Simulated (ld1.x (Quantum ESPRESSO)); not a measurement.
**bismuth (Bi): RRKJ pseudisation with PBE, scalar-relativistic reference atom.**

* Element: Bi
* Generator: ld1.x (Quantum ESPRESSO) 7.5
* Type: norm-conserving RRKJ (Kleinman–Bylander form)
* Functional: PBE
* Relativity: scalar-relativistic
* Frozen core: [Xe] 4f14
* Valence charge: 15
* Reference configuration: 5d10 6s1.75 6p3.25
* Partial waves: 6s (bound): rc 1.50 bohr; 6p (bound): rc 1.85 bohr; 5d (bound): rc 1.25 bohr
* Local potential: the d channel
* Core correction: Bessel-smoothed model core inside 1.15 bohr

(1) Does the generator finish with these settings?

## Answers

(1) No. ld1.x (Quantum ESPRESSO) 7.5 stopped with "compute_chi: n is too large": the Bessel-function wave could not be built (negative determinant in compute_phi), and the routine for χ then failed on it.

Cost: the calculation behind this lasted 0.14 s of wall time on one thread (processor not recorded).
